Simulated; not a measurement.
A set of 12 reactions (substitution), with CCSD(T)/CBS values in kJ/mol:

```
                                                                                                     reaction     ΔE
                                                                     `CC[Se]C=N` + `BO` → `BOC=N` + `CC[SeH]`   22.5
                                                                 `[SiH3]OCCS` + H₂Te → `SC[TeH]` + `CO[SiH3]`   12.0
`C[CH2][In]([F])[Cl]` + `C[N](C)[Hf]([OH])([Cl])[N](C)C` → `CC[O][Hf]([Cl])([N](C)C)[N](C)C` + `[F][InH][Cl]`   60.2
                                                            `O=Cc1ccco1` + `CNC=N` → `CN(C=N)C=O` + `c1ccoc1`  -36.9
                                `CC[Se]C=N` + `[OH][Ti]([F])([F])[F]` → `CC[O][Ti]([F])([F])[F]` + `N=C[SeH]`   32.4
                                                             `[CH3][AlH2]` + `[OH][K]` → `C[O][K]` + `[AlH3]`  100.9
                   `C[CH2][Ga]([OH])[OH]` + `[OH][Al]([OH])[F]` → `C[O][Al]([OH])[F]` + `[CH3][Ga]([OH])[OH]`   48.5
                          `CO[SiH](C)[GeH3]` + `[OH][Ga]([OH])[OH]` → `C[O][Ga]([OH])[OH]` + `CO[SiH2][GeH3]`  113.9
                                                             `CC(F)(F)C(F)CF` + CH₃OH → `COCF` + `CC(F)(F)CF`    5.7
                                                        `CC(F)=C(F)F` + `O[SiH2]S` → `CO[SiH2]S` + `FC=C(F)F`   87.6
                                                          `FC[SiH2]Br` + `C=C(O)S` → `C=C(O)SCF` + `[SiH3]Br`   12.2
                                                  `CCSCC` + `CO[SiH2]S[SiH2]O` → `CO[SiH2]S[SiH2]OC` + `CCSC`   74.5
```

Isolated molecules relaxed with PBE0-D4/def2-TZVP; ΔE leaves out vibrations. CBS: MP2 limit from def2 TZ/QZ plus the TZ coupled-cluster correction, frozen cores. This one scheme is used for every species. DFT in def2-TZVPP. B3LYP here is the variant with VWN-RPA as its local correlation; programs differ in this. Elements past krypton have def2 core potentials. For Br, Ga, Ge, Hf, In, K, Se, Te, Ti outer-core shells are correlated without core-valence functions, which leaves a few kJ/mol of doubt a bond. Scalar relativity is left out up to krypton. Each species was taken in one conformer, which may not be the lowest.

Give the mean, mean absolute and largest difference (level minus CCSD(T)/CBS, kJ/mol) for: r2SCAN-D4, PBE0-D4, B3LYP-D4, ωB97X-V, PBE, PBE0, HF/def2-TZVPP, MP2/def2-TZVPP, SCS-MP2/def2-TZVPP, CCSD/def2-TZVPP, CCSD(T)/def2-TZVPP, HF/def2-QZVPP, SCS-MP2/def2-QZVPP, CCSD/CBS(def2). (Best estimate.)

The program gave:
```
             level   mean  mean absolute  largest
         r2SCAN-D4   -2.0            3.9     -8.2
           PBE0-D4   -2.3            3.6     -9.8
          B3LYP-D4   -5.8            7.0    -13.0
           ωB97X-V   -5.9            7.3    -14.2
               PBE   -2.5            4.4    -10.0
              PBE0   -2.7            4.2     -9.7
     HF/def2-TZVPP  -13.7           16.8    -30.0
    MP2/def2-TZVPP    1.7            2.7      5.7
SCS-MP2/def2-TZVPP   -2.8            3.0     -8.5
   CCSD/def2-TZVPP   -3.6            5.4    -10.1
CCSD(T)/def2-TZVPP   -2.8            4.0     -9.3
     HF/def2-QZVPP  -13.9           17.0    -30.5
SCS-MP2/def2-QZVPP   -1.1            1.7     -2.9
    CCSD/CBS(def2)   -0.8            1.6     -4.8
```

The largest T1 diagnostic in the set is 0.023, for `[OH][Ti]([F])([F])[F]` (customary mark 0.02).

CCSD(T)/CBS is a level of theory with its own doubt, and the functionals carry their triple-zeta basis error, so these figures describe this set and don't rank the functionals.

Wall times of runs on species here (3 to 28 atoms): PBE0-D4/def2-TZVPP single point (47 runs), 0.25 to 17 s each on 2 to 11 threads, plus one NVIDIA H100 GPU for 6 of the runs; r2SCAN-D4/def2-TZVPP single point (47 runs), 0.6 to 16 s each on 2 to 11 threads, plus one NVIDIA H100 GPU for 6 of the runs; wB97X-V/def2-TZVPP single point (47 runs), 0.75 to 14 s each on 2 to 11 threads, plus one NVIDIA H100 GPU for 6 of the runs; CCSD(T)/def2-QZVPP single point (10 runs), 3 s to 6.2 min each on 2 to 4 threads, plus one NVIDIA H100 GPU for 3 of the runs; PBE0-D4/def2-TZVP relaxation (47 runs), 1.1 s to 2.8 min each on 2 to 11 threads, plus one NVIDIA H100 GPU for 8 of the runs; PBE0-D4/def2-TZVP vibrational analysis (39 runs), 1.5 s to 4.8 min each on 2 to 8 threads, plus one NVIDIA H100 GPU for 3 of the runs. They ran on various AMD EPYC, Arm Neoverse and Intel Xeon processors (where recorded). Some hosts and some GPUs were shared with other jobs. The program was a development build.
